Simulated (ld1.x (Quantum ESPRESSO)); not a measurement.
**Pseudopotential generation for neptunium: TM, PBEsol, fully relativistic.**

- Element: Np (Z = 93)
- Generator: ld1.x (Quantum ESPRESSO) 7.5
- Type: norm-conserving Troullier–Martins (Kleinman–Bylander form)
- Functional: PBEsol
- Relativity: fully relativistic
- Frozen core: [Xe] 4f14 5d10
- Valence charge: 15
- Reference configuration: 5f4 6s2 6p6 6d1 7s0 7p0 (charge +2)
- Partial waves: 6s (bound): rc 2.35 bohr; 6p (bound): rc 1.85 bohr; 6d (bound): rc 2.20 bohr; 5f (bound): rc 1.30 bohr
- Local potential: all-electron potential smoothed inside 1.70 bohr (lloc = -1)
- Core correction: Bessel-smoothed model core inside 0.80 bohr

Open shells are filled in proportion to 2j + 1 (rel_dist='average').

All-electron outer shells of the reference configuration (PBEsol, scalar-relativistic, ld1.x):

```csv
shell,level (eV),outermost node (bohr),outermost maximum (bohr)
5p,-230.56,0.40,0.69
5d,-117.89,0.42,0.78
6s,-63.34,0.76,1.32
6p,-37.29,0.87,1.58
5f,-17.53,0.43,1.02
7s,-15.08,1.69,3.13
6d,-14.29,1.04,2.24
7p,-10.07,2.10,4.02
```

Calculated quality:

| Property | Result |
| --- | --- |
| Configuration tests | 6 of 7 tests not solved or not reliable; not counted: 5f5 6s2 6p6 6d0 7s2 7p0 (solver errors, printed error -1584 eV); 5f4 6s2 6p6 6d0 7s2 7p1 (solver errors, printed error -1490 eV); 5f3 6s2 6p6 6d1 7s2 7p0 (solver errors, printed error -12.0 eV); 3 more |

An occupied level of the Bessel-basis test differs from the generator's by 0.09 Ry, so cutoffs and ghosts were not judged.

Generation and tests took about 6.9 s on one core of a shared server CPU.
